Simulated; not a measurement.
Species: Re3+. Configuration: [Xe] 4f14 5d2 6s2 (not the ground configuration).

Method: scalar-relativistic Kohn-Sham, exchange-only PBE, spin-polarised, spherical densities, finite nucleus; open shells are filled with parallel spins first (spin-orbit coupling, left out, can overturn this in heavy ions); Fermi nuclear charge, rms radius 5.3698 fm; computed with a radial shooting solver on a logarithmic mesh with Libxc functionals.

Energy parts (eV):
| part | energy |
|---|---|
| total | -453962.88 |
| kinetic | 501603.00 |
| electron-nucleus | -1121152.09 |
| Hartree | 174422.07 |
| exchange | -8835.86 |

Orbitals (lengths in bohr, moments of r in powers of bohr; <r^-3> diverges for s and p1/2):
| orbital | occ. | eigenvalue (eV) | <r^2> | <r^-3> | <1/r> |
|---|---|---|---|---|---|
| 1s down | 1 | -71674.40 | 0.0004480 | - | 88.72 |
| 1s up | 1 | -71674.40 | 0.0004480 | - | 88.72 |
| 2s up | 1 | -12458.20 | 0.006877 | - | 20.76 |
| 2s down | 1 | -12458.07 | 0.006877 | - | 20.76 |
| 2p up | 3 | -10879.63 | 0.005708 | 20800 | 18.75 |
| 2p down | 3 | -10879.52 | 0.005708 | 20800 | 18.75 |
| 3s up | 1 | -2911.947 | 0.04457 | - | 7.691 |
| 3s down | 1 | -2911.910 | 0.04457 | - | 7.691 |
| 3p up | 3 | -2446.281 | 0.04540 | 4663 | 7.086 |
| 3p down | 3 | -2446.238 | 0.04539 | 4663 | 7.086 |
| 3d up | 5 | -1917.686 | 0.03763 | 595.5 | 6.691 |
| 3d down | 5 | -1917.599 | 0.03763 | 595.5 | 6.691 |
| 4s up | 1 | -636.0934 | 0.2192 | - | 3.274 |
| 4s down | 1 | -635.9746 | 0.2192 | - | 3.274 |
| 4p up | 3 | -483.3034 | 0.2498 | 1091 | 2.971 |
| 4p down | 3 | -483.1916 | 0.2497 | 1091 | 2.971 |
| 4d up | 5 | -291.4375 | 0.2896 | 119.7 | 2.647 |
| 4d down | 5 | -291.3007 | 0.2894 | 119.7 | 2.648 |
| 5s up | 1 | -121.3316 | 1.186 | - | 1.302 |
| 5s down | 1 | -120.0545 | 1.177 | - | 1.309 |
| 5p up | 3 | -82.5326 | 1.582 | 169.4 | 1.109 |
| 5p down | 3 | -80.8990 | 1.570 | 172.3 | 1.116 |
| 4f up | 7 | -78.4492 | 0.4164 | 20.98 | 2.165 |
| 4f down | 7 | -78.1688 | 0.4119 | 21.07 | 2.170 |
| 5d up | 2 | -37.7853 | 2.968 | 11.08 | 0.8001 |
| 5d down | 0 | -35.9024 | 3.026 | 11.08 | 0.7975 |
| 6s up | 1 | -31.9426 | 6.629 | - | 0.5267 |
| 6s down | 1 | -30.7934 | 6.875 | - | 0.5145 |
| 6p up | 0 | -23.2876 | 9.662 | 27.11 | 0.4335 |
| 6p down | 0 | -22.5678 | 10.07 | 25.03 | 0.4217 |
| 6d up | 0 | -13.6546 | 19.26 | 1.886 | 0.3098 |
| 6d down | 0 | -13.3812 | 20.06 | 1.827 | 0.3038 |
| 5f up | 0 | -11.1610 | 16.83 | 0.2862 | 0.3169 |

The highest occupied level is 6s down at -30.793 eV. The configuration is held as typed, so some empty levels lie below it. The spin density at the nucleus is -2.35 e/bohr^3 (1s -0.03, 2s -0.98, 3s 0.12, 4s 1.05, 5s -13.35, 6s 10.85). The electron density at the nucleus is 1.649e+06 e/bohr^3 (large components only). Summed over all electrons, <r^2> = 42.67 bohr^2, which gives a Langevin (diamagnetic) susceptibility term of -33.8 x 10^-6 cm^3/mol. Spin moment in Bohr magnetons: 2. The density falls to 0.001 e/bohr^3 at r = 3.92 bohr.

The calculation behind this took 0.31 s (wall time) on one thread of Arm Neoverse V2. The host was shared, so the time is rough.
